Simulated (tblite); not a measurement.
C5H5ClSi.
SMILES with atom numbers: `[CH:1]#[C:2][C:3]1=[CH:4][SiH2:5][C@H:6]1[Cl:7]` (hydrogens: H8 on C1; H9 on C4; H10, H11 on Si5; H12 on C6)

Computed geometry: GFN2-xTB, gas phase.

(1) Give the optimised bond lengths and angles.

Results:

(1) 
```json
{"bond": "C1≡C2", "length (pm)": "120.3", "order": "triple"}
{"bond": "C2–C3", "length (pm)": "140.0", "order": "single"}
{"bond": "C3=C4", "length (pm)": "135.0", "order": "double"}
{"bond": "C4–Si5", "length (pm)": "188.4", "order": "single"}
{"bond": "Si5–C6", "length (pm)": "194.5", "order": "single"}
{"bond": "C6–Cl7", "length (pm)": "179.2", "order": "single"}
{"bond": "C3–C6", "length (pm)": "150.8", "order": "single"}
{"bond": "C1–H8", "length (pm)": "104.9", "order": "single"}
{"bond": "C4–H9", "length (pm)": "107.8", "order": "single"}
{"bond": "Si5–H10", "length (pm)": "145.6", "order": "single"}
{"bond": "Si5–H11", "length (pm)": "146.1", "order": "single"}
{"bond": "C6–H12", "length (pm)": "108.9", "order": "single"}
```

Orders are formal, as drawn. A selection of angles:
```json
{"angle": "C2–C1–H8", "degrees": "179.1"}
{"angle": "C1–C2–C3", "degrees": "177.9"}
{"angle": "C2–C3–C4", "degrees": "130.6"}
{"angle": "C2–C3–C6", "degrees": "124.8"}
{"angle": "C4–C3–C6", "degrees": "104.6"}
{"angle": "C3–C4–Si5", "degrees": "95.2"}
{"angle": "C3–C4–H9", "degrees": "126.1"}
{"angle": "Si5–C4–H9", "degrees": "138.7"}
{"angle": "C4–Si5–C6", "degrees": "72.4"}
{"angle": "C4–Si5–H10", "degrees": "117.9"}
{"angle": "C4–Si5–H11", "degrees": "118.1"}
{"angle": "C6–Si5–H10", "degrees": "113.5"}
{"angle": "C6–Si5–H11", "degrees": "114.6"}
{"angle": "H10–Si5–H11", "degrees": "113.8"}
{"angle": "Si5–C6–Cl7", "degrees": "116.5"}
{"angle": "Si5–C6–H12", "degrees": "120.1"}
{"angle": "Cl7–C6–H12", "degrees": "105.8"}
{"angle": "C3–C6–Si5", "degrees": "87.8"}
{"angle": "C3–C6–Cl7", "degrees": "112.4"}
{"angle": "C3–C6–H12", "degrees": "113.7"}
```

Torsions: C2–C3–C4–Si5 178° (antiperiplanar); C3–C4–Si5–C6 1° (synperiplanar); C4–Si5–C6–Cl7 -115° (anticlinal); C2–C3–C6–Si5 -179° (antiperiplanar).

The C–C distances run from 1.203 Å (C1≡C2, drawn triple) to 1.508 Å (C3–C6, drawn single), a spread of 0.305 Å. Si5 (SiH2 silicon) has angles from 72.4° to 118.1°. The 2 C–Si bonds span 1.884 Å (C4–Si5, drawn single) to 1.945 Å (Si5–C6, drawn single), a spread of 0.061 Å. The 4-membered ring C3–C4–Si5–C6 has internal angles of 72.4° to 104.6° (sum 360°, against 360° for a flat polygon); it is planar, 0.01 Å rms from its mean plane, widest ring torsion 1°.

Point group: C1 (no symmetry element, even within 0.4 Å). Its GFN2-xTB frequencies are all real (lowest 82 cm⁻¹).

Hardware: an Arm Neoverse V2 with one thread (shared host). Cost: 0.26 s. That covers the optimisation of the geometry.
